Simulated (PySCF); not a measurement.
A species of formula C3H8O2Si has this rotational fingerprint, computed with PySCF 2.14.0, PBE0-D3(BJ)/def2-SVP geometry optimisation, gas phase:

```
Rotational constants : A = 3968, B = 2294, C = 1627 MHz
Dipole components    : |μa| = 0.84 D, |μb| = 0.28 D, |μc| = 1.57 D
Inertial defect      : -36.99 u·Å²
κ                    : -0.43
```

Question: Which candidate fits, each taken in the one conformer that was computed?
A. `[CH3:1]/[CH:2]=[CH:3]\[O:4][SiH2:5][OH:6]` with C2–C3–O4–Si5 -170°, C3–O4–Si5–O6 76°, O4–Si5–O6–H 64°
B. `[CH2:1]=[C:2]([CH3:3])[SiH:4]([OH:5])[OH:6]` with C1–C2–Si4–O5 -4°, C2–Si4–O5–H 101°, C2–Si4–O6–H -179°
C. `[CH2:1]=[CH:2][CH2:3][SiH:4]([OH:5])[OH:6]` with C1–C2–C3–Si4 94°, C2–C3–Si4–O5 -50°, C3–Si4–O5–H 37°, C3–Si4–O6–H -175°
D. `[CH2:1]1[CH2:2][O:3][SiH2:4][O:5][CH2:6]1` with C6–C1–C2–O3 59°, C1–C2–O3–Si4 -49°, C2–O3–Si4–O5 35°, O3–Si4–O5–C6 -35°
E. `[CH2:1]=[C:2]([O:3][CH3:4])[O:5][SiH3:6]` with C1–C2–O3–C4 1°, C1–C2–O5–Si6 -179°
F. `[CH2:1]=[CH:2][O:3][Si@H:4]([CH3:5])[OH:6]` with C1–C2–O3–Si4 -8°, C2–O3–Si4–C5 -65°, O3–Si4–O6–H 61°

Answer: B. It is C=C(C)[SiH](O)O, an asymmetric top, point group C1. The candidates at the same level (rigid rotor, commonest isotopes):

```
         SMILES  A (MHz)  B (MHz)  C (MHz)  μa (D)  μb (D)  μc (D)  Δ (u·Å²)  point group           rotor
 C=C(OC)O[SiH3]     5172     1974     1467    1.10    1.74    0.00     -9.30           Cs  asymmetric top
 C=CO[Si@H](C)O     5014     1902     1549    0.22    1.15    1.46    -40.19           C1  asymmetric top
  C1CO[SiH2]OC1     4217     3380     2056    1.76    0.00    0.71    -23.53           Cs  asymmetric top
 C/C=C\O[SiH2]O     7721     1230     1228    0.14    0.40    0.78    -64.87           C1               –
  C=CC[SiH](O)O     4407     1976     1710    0.17    0.26    0.48    -74.95           C1  asymmetric top
C=C(C)[SiH](O)O     3968     2294     1627    0.84    0.28    1.57    -36.99           C1  asymmetric top
```

`C=CO[Si@H](C)O` has A 26 % too high; `C=C(OC)O[SiH3]` has A 30 % too high; `C=CC[SiH](O)O` has B 14 % too low; `C1CO[SiH2]OC1` has B 47 % too high; `C/C=C\O[SiH2]O` has A 95 % too high. No structure here is proved a minimum.

Cost: 6 timed runs behind this (PBE0-D3(BJ)/def2-SVP geometry optimisation; inputs of 14 atoms) needed 37 s to 4.4 min of wall time each (median 2.2 min), on one thread of various AMD EPYC, Arm Neoverse and Intel Xeon processors (where recorded). Some hosts were shared, so the times are rough.
